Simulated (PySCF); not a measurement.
PySCF input file for GaF2Br, SMILES [F][Ga]([Br])[F], PBE0/def2-TZVPD. Geometry optimised at PBE0-D3(BJ)/def2-SVP. The structure was generated by enumeration; whether it is a known compound was not checked.

```python
import numpy as np
from pyscf import gto, scf, dft, lo
from pyscf.data import radii
from pyscf.prop.polarizability import rks as pol

mol = gto.M(
    atom='''
    Ga    0.00000000   -0.00000000   -0.73762761
    F     0.00000000   -1.47204193   -1.65314244
    F     0.00000000    1.47204194   -1.65314245
    Br    0.00000000    0.00000000    1.50351485
    ''',
    basis='def2-TZVPD',
    charge=0,
    spin=0,
    symmetry=True,
    max_memory=1600,
    verbose=4,
)
mf = dft.RKS(mol, xc='pbe0').density_fit(auxbasis='def2-universal-jkfit')
mf.grids.level = 3
mf.conv_tol = 1e-10
mf.max_cycle = 100
mf.kernel()
mf.analyze()

# [left out here: the lines that compute and print the populations, bond orders and multipoles]
```

It prints:

```
PySCF version 2.14.0

[INPUT] verbose = 4
[INPUT] num. atoms = 4
[INPUT] num. electrons = 84
[INPUT] charge = 0
[INPUT] spin (= nelec alpha-beta = 2S) = 0
[INPUT] symmetry True subgroup None
[INPUT] Mole.unit = angstrom
[INPUT] Symbol           X                Y                Z      unit          X                Y                Z       unit  Magmom
[INPUT]  1 Ga     0.000000000000   0.000000000000  -0.737627610000 AA    0.000000000000   0.000000000000  -1.393914164817 Bohr   0.0
[INPUT]  2 F      0.000000000000  -1.472041930000  -1.653142440000 AA    0.000000000000  -2.781756091576  -3.123986456495 Bohr   0.0
[INPUT]  3 F      0.000000000000   1.472041940000  -1.653142450000 AA    0.000000000000   2.781756110473  -3.123986475392 Bohr   0.0
[INPUT]  4 Br     0.000000000000   0.000000000000   1.503514850000 AA    0.000000000000   0.000000000000   2.841231290717 Bohr   0.0

nuclear repulsion = 536.801581317959
point group symmetry = C2v
symmetry origin: [ 0.00000000e+00  2.02470654e-09 -3.82444569e-09]
symmetry axis x: [1. 0. 0.]
symmetry axis y: [0.00000000e+00 1.00000000e+00 2.64911173e-09]
symmetry axis z: [ 0.00000000e+00 -2.64911173e-09  1.00000000e+00]
num. orbitals of irrep A1 = 76
num. orbitals of irrep A2 = 25
num. orbitals of irrep B1 = 38
num. orbitals of irrep B2 = 52
number of shells = 65
number of NR pGTOs = 328
number of NR cGTOs = 191
basis = def2-TZVPD
ecp = {}


[settings echo left out]
init E= -4696.7805801437
HOMO (B2) = -0.345262760528051  LUMO (A1) = -0.115627304039101  gap/eV = 6.24870
cycle= 1 E= -4698.01053299796  delta_E= -1.23  |g|= 1.17  |ddm|= 2.05
HOMO (B2) = -0.278071437367653  LUMO (A1) = -0.0941610303463207  gap/eV = 5.00446
cycle= 2 E= -4697.54462380495  delta_E= 0.466  |g|= 2.17  |ddm|= 1.97
HOMO (B2) = -0.336912975467101  LUMO (A1) = -0.0947027527609521  gap/eV = 6.59088
cycle= 3 E= -4698.18518746772  delta_E= -0.641  |g|= 0.191  |ddm|= 1.35
HOMO (B2) = -0.348874135482191  LUMO (A1) = -0.0864436280643162  gap/eV = 7.14110
[...]
MO #127 (A1 #53), energy= 1.72732767143857 occ= 0
MO #128 (B2 #34), energy= 1.75568701758731 occ= 0
MO #129 (A1 #54), energy= 1.79274342063609 occ= 0
MO #130 (B1 #27), energy= 1.84668924219662 occ= 0
MO #131 (B2 #35), energy= 1.90238483261664 occ= 0
MO #132 (A1 #55), energy= 2.06274408405952 occ= 0
MO #133 (A1 #56), energy= 2.24744652620615 occ= 0
MO #134 (B2 #36), energy= 2.27679644552313 occ= 0
MO #135 (A2 #16), energy= 2.28104076338745 occ= 0
MO #136 (B1 #28), energy= 2.28996288080003 occ= 0
MO #137 (A1 #57), energy= 2.31136564355101 occ= 0
MO #138 (A2 #17), energy= 2.35075864002333 occ= 0
MO #139 (B1 #29), energy= 2.36572796877363 occ= 0
MO #140 (B2 #37), energy= 2.39958402224062 occ= 0
MO #141 (B1 #30), energy= 2.41724565704975 occ= 0
MO #142 (A1 #58), energy= 2.41934838443461 occ= 0
MO #143 (A2 #18), energy= 2.46636127598376 occ= 0
MO #144 (A1 #59), energy= 2.48621138514667 occ= 0
MO #145 (B2 #38), energy= 2.64982978852149 occ= 0
MO #146 (A1 #60), energy= 2.75961294401124 occ= 0
MO #147 (B2 #39), energy= 2.80509555168479 occ= 0
MO #148 (B1 #31), energy= 3.32306694963562 occ= 0
MO #149 (B1 #32), energy= 3.40557472916552 occ= 0
MO #150 (A2 #19), energy= 3.43902537451672 occ= 0
MO #151 (B2 #40), energy= 3.54627532666387 occ= 0
MO #152 (A1 #61), energy= 3.60420297632637 occ= 0
MO #153 (B2 #41), energy= 3.78562198695062 occ= 0
MO #154 (A1 #62), energy= 3.79890680138234 occ= 0
MO #155 (A1 #63), energy= 3.98342645428253 occ= 0
MO #156 (A1 #64), energy= 4.14624933619849 occ= 0
MO #157 (A2 #20), energy= 4.14685533384782 occ= 0
MO #158 (B1 #33), energy= 4.15290634905175 occ= 0
MO #159 (B2 #42), energy= 4.17909954875564 occ= 0
MO #160 (A1 #65), energy= 4.21888074524127 occ= 0
MO #161 (B2 #43), energy= 4.21935282999778 occ= 0
MO #162 (B2 #44), energy= 4.43364206038798 occ= 0
MO #163 (A1 #66), energy= 4.48920092830837 occ= 0
MO #164 (A1 #67), energy= 5.57470549569971 occ= 0
MO #165 (A2 #21), energy= 6.88164807056846 occ= 0
MO #166 (B2 #45), energy= 6.89115828207784 occ= 0
MO #167 (A2 #22), energy= 6.8929311962962 occ= 0
MO #168 (B1 #34), energy= 6.89353923449204 occ= 0
MO #169 (A1 #68), energy= 6.8950731612488 occ= 0
MO #170 (B2 #46), energy= 6.90228048804653 occ= 0
MO #171 (A1 #69), energy= 6.91150987805029 occ= 0
MO #172 (B1 #35), energy= 6.92001027500395 occ= 0
MO #173 (B1 #36), energy= 6.97627122478322 occ= 0
MO #174 (A1 #70), energy= 6.97747365515138 occ= 0
MO #175 (A2 #23), energy= 6.99145434715563 occ= 0
MO #176 (B2 #47), energy= 7.03920914939772 occ= 0
MO #177 (B2 #48), energy= 7.0572088560192 occ= 0
MO #178 (A1 #71), energy= 7.07708470362764 occ= 0
MO #179 (A1 #72), energy= 7.6256543515085 occ= 0
MO #180 (A2 #24), energy= 8.49398217367781 occ= 0
MO #181 (B1 #37), energy= 8.50258713330849 occ= 0
MO #182 (B2 #49), energy= 8.507437349372 occ= 0
MO #183 (A1 #73), energy= 8.50916210365487 occ= 0
MO #184 (B1 #38), energy= 8.55669226695529 occ= 0
MO #185 (A1 #74), energy= 8.58178100028735 occ= 0
MO #186 (A2 #25), energy= 8.60191660780175 occ= 0
MO #187 (B2 #50), energy= 8.71506663976552 occ= 0
MO #188 (A1 #75), energy= 8.92893260302411 occ= 0
MO #189 (B2 #51), energy= 8.93286112428841 occ= 0
MO #190 (B2 #52), energy= 57.1409915011995 occ= 0
MO #191 (A1 #76), energy= 57.18011187355 occ= 0
 ** Mulliken pop on meta-lowdin orthogonal AOs  **
 ** Mulliken pop  **
pop of  0 Ga 1s           1.99997
pop of  0 Ga 2s           1.99958
pop of  0 Ga 3s           1.99445
pop of  0 Ga 4s           0.71209
pop of  0 Ga 5s           0.01061
pop of  0 Ga 6s           0.00065
pop of  0 Ga 7s           0.00106
pop of  0 Ga 2px          1.99996
pop of  0 Ga 2py          1.99996
pop of  0 Ga 2pz          1.99996
pop of  0 Ga 3px          1.99982
pop of  0 Ga 3py          1.99983
pop of  0 Ga 3pz          1.99982
pop of  0 Ga 4px          0.25283
pop of  0 Ga 4py          0.35652
pop of  0 Ga 4pz          0.42384
pop of  0 Ga 5px          0.00430
pop of  0 Ga 5py          0.01216
pop of  0 Ga 5pz          0.01503
pop of  0 Ga 6px          0.00031
pop of  0 Ga 6py          0.00023
pop of  0 Ga 6pz          0.00038
pop of  0 Ga 3dxy         1.99969
pop of  0 Ga 3dyz         1.99796
pop of  0 Ga 3dz^2        1.99887
pop of  0 Ga 3dxz         1.99933
pop of  0 Ga 3dx2-y2      1.99700
pop of  0 Ga 4dxy         0.00376
pop of  0 Ga 4dyz         0.00428
pop of  0 Ga 4dz^2        0.00414
pop of  0 Ga 4dxz         0.00352
pop of  0 Ga 4dx2-y2      0.00198
pop of  0 Ga 5dxy         0.00165
pop of  0 Ga 5dyz         0.00098
pop of  0 Ga 5dz^2        0.00116
pop of  0 Ga 5dxz         0.00185
pop of  0 Ga 5dx2-y2      0.00037
pop of  0 Ga 6dxy         0.00024
pop of  0 Ga 6dyz         0.00049
pop of  0 Ga 6dz^2        0.00079
pop of  0 Ga 6dxz         0.00026
pop of  0 Ga 6dx2-y2      0.00017
pop of  0 Ga 7dxy         0.00010
pop of  0 Ga 7dyz         0.00027
pop of  0 Ga 7dz^2        0.00012
pop of  0 Ga 7dxz         0.00029
pop of  0 Ga 7dx2-y2      0.00006
pop of  0 Ga 4f-3         0.00061
pop of  0 Ga 4f-2         0.00117
pop of  0 Ga 4f-1         0.00306
pop of  0 Ga 4f+0         0.00171
pop of  0 Ga 4f+1         0.00094
pop of  0 Ga 4f+2         0.00065
pop of  0 Ga 4f+3         0.00129
pop of  1 F 1s            1.99997
pop of  1 F 2s            1.85815
pop of  1 F 3s            0.00221
pop of  1 F 4s            0.00078
pop of  1 F 5s            0.00061
pop of  1 F 6s            0.00037
pop of  1 F 2px           1.91468
pop of  1 F 2py           1.81144
pop of  1 F 2pz           1.88884
pop of  1 F 3px           0.00184
pop of  1 F 3py           0.00120
pop of  1 F 3pz           0.00236
pop of  1 F 4px           0.00082
pop of  1 F 4py           0.00098
pop of  1 F 4pz           0.00100
pop of  1 F 5px           0.00093
pop of  1 F 5py           0.00064
pop of  1 F 5pz           0.00078
pop of  1 F 3dxy          0.00105
pop of  1 F 3dyz          0.00234
pop of  1 F 3dz^2         0.00085
pop of  1 F 3dxz          0.00043
pop of  1 F 3dx2-y2       0.00155
pop of  1 F 4dxy          0.00032
pop of  1 F 4dyz          0.00094
pop of  1 F 4dz^2         0.00026
pop of  1 F 4dxz          0.00016
pop of  1 F 4dx2-y2       0.00063
pop of  1 F 5dxy          0.00005
pop of  1 F 5dyz          0.00024
pop of  1 F 5dz^2         0.00009
pop of  1 F 5dxz          0.00007
pop of  1 F 5dx2-y2       0.00026
pop of  1 F 4f-3          0.00002
pop of  1 F 4f-2          0.00002
pop of  1 F 4f-1          0.00003
pop of  1 F 4f+0          0.00002
pop of  1 F 4f+1          0.00000
pop of  1 F 4f+2          0.00005
pop of  1 F 4f+3          0.00001
pop of  2 F 1s            1.99997
pop of  2 F 2s            1.85815
pop of  2 F 3s            0.00221
pop of  2 F 4s            0.00078
pop of  2 F 5s            0.00061
pop of  2 F 6s            0.00037
pop of  2 F 2px           1.91468
pop of  2 F 2py           1.81144
pop of  2 F 2pz           1.88884
pop of  2 F 3px           0.00184
pop of  2 F 3py           0.00120
pop of  2 F 3pz           0.00236
pop of  2 F 4px           0.00082
pop of  2 F 4py           0.00098
pop of  2 F 4pz           0.00100
pop of  2 F 5px           0.00093
pop of  2 F 5py           0.00064
pop of  2 F 5pz           0.00078
pop of  2 F 3dxy          0.00105
pop of  2 F 3dyz          0.00234
pop of  2 F 3dz^2         0.00085
pop of  2 F 3dxz          0.00043
pop of  2 F 3dx2-y2       0.00155
pop of  2 F 4dxy          0.00032
pop of  2 F 4dyz          0.00094
pop of  2 F 4dz^2         0.00026
pop of  2 F 4dxz          0.00016
pop of  2 F 4dx2-y2       0.00063
pop of  2 F 5dxy          0.00005
pop of  2 F 5dyz          0.00024
pop of  2 F 5dz^2         0.00009
pop of  2 F 5dxz          0.00007
pop of  2 F 5dx2-y2       0.00026
pop of  2 F 4f-3          0.00002
pop of  2 F 4f-2          0.00002
pop of  2 F 4f-1          0.00003
pop of  2 F 4f+0          0.00002
pop of  2 F 4f+1          0.00000
pop of  2 F 4f+2          0.00005
pop of  2 F 4f+3          0.00001
pop of  3 Br 1s           1.99997
pop of  3 Br 2s           1.99930
pop of  3 Br 3s           1.99891
pop of  3 Br 4s           1.88647
pop of  3 Br 5s           0.00252
pop of  3 Br 6s           0.00189
pop of  3 Br 7s           0.00068
pop of  3 Br 2px          1.99998
pop of  3 Br 2py          1.99998
pop of  3 Br 2pz          1.99998
pop of  3 Br 3px          1.99980
pop of  3 Br 3py          1.99981
pop of  3 Br 3pz          1.99972
pop of  3 Br 4px          1.88213
pop of  3 Br 4py          1.92511
pop of  3 Br 4pz          1.47180
pop of  3 Br 5px          0.00079
pop of  3 Br 5py          0.00101
pop of  3 Br 5pz          0.00251
pop of  3 Br 6px          0.00053
pop of  3 Br 6py          0.00052
pop of  3 Br 6pz          0.00059
pop of  3 Br 7px          0.00020
pop of  3 Br 7py          0.00015
pop of  3 Br 7pz          0.00043
pop of  3 Br 3dxy         1.99996
pop of  3 Br 3dyz         1.99994
pop of  3 Br 3dz^2        1.99993
pop of  3 Br 3dxz         1.99994
pop of  3 Br 3dx2-y2      1.99996
pop of  3 Br 4dxy         0.00006
pop of  3 Br 4dyz         0.00271
pop of  3 Br 4dz^2        0.00907
pop of  3 Br 4dxz         0.00350
pop of  3 Br 4dx2-y2      0.00007
pop of  3 Br 5dxy         0.00002
pop of  3 Br 5dyz         0.00025
pop of  3 Br 5dz^2        0.00074
pop of  3 Br 5dxz         0.00032
pop of  3 Br 5dx2-y2      0.00003
pop of  3 Br 6dxy         0.00002
pop of  3 Br 6dyz         0.00024
pop of  3 Br 6dz^2        0.00015
pop of  3 Br 6dxz         0.00014
pop of  3 Br 6dx2-y2      0.00002
pop of  3 Br 7dxy         0.00001
pop of  3 Br 7dyz         0.00021
pop of  3 Br 7dz^2        0.00002
pop of  3 Br 7dxz         0.00015
pop of  3 Br 7dx2-y2      0.00001
pop of  3 Br 4f-3         0.00000
pop of  3 Br 4f-2         0.00001
pop of  3 Br 4f-1         0.00037
pop of  3 Br 4f+0         0.00089
pop of  3 Br 4f+1         0.00038
pop of  3 Br 4f+2         0.00001
pop of  3 Br 4f+3         0.00000
 [note: PySCF takes these on meta-Lowdin orbitals]
 ** Mulliken atomic charges  **
charge of    0Ga =      1.18786
charge of    1F =     -0.49698
charge of    2F =     -0.49698
charge of    3Br =     -0.19390
Dipole moment(X, Y, Z, Debye):  0.00000, -0.00000,  1.43699
Mulliken charges [ 0.8393 -0.2928 -0.2928 -0.2538] spin [0. 0. 0. 0.]
lowdin charges [ 0.2124 -0.2672 -0.2672  0.3221] spin [0. 0. 0. 0.]
meta_lowdin charges [ 1.1879 -0.497  -0.497  -0.1939] spin [0. 0. 0. 0.]
IAO charges [ 1.2299 -0.5195 -0.5195 -0.191 ] spin [0. 0. 0. 0.]
bond order Ga1-F2: Mayer 1.005, Wiberg (Lowdin) 1.561
bond order Ga1-F3: Mayer 1.005, Wiberg (Lowdin) 1.561
bond order F2-F3: Mayer 0.011, Wiberg (Lowdin) 0.169
bond order Ga1-Br4: Mayer 1.018, Wiberg (Lowdin) 1.938
bond order F2-Br4: Mayer 0.035, Wiberg (Lowdin) 0.205
bond order F3-Br4: Mayer 0.035, Wiberg (Lowdin) 0.205
dipole / D [ 0.    -0.     1.437] traceless quadrupole (Buckingham) / D A [[ 8.4431  0.      0.    ]
 [ 0.     -5.9526  0.    ]
 [ 0.      0.     -2.4905]]
ESP charges [ 0.904  -0.3652 -0.3652 -0.1736]
Isotropic polarizability 46.0307673893
Polarizability anisotropy 18.3912355756
```

The calculation finished and met its thresholds.
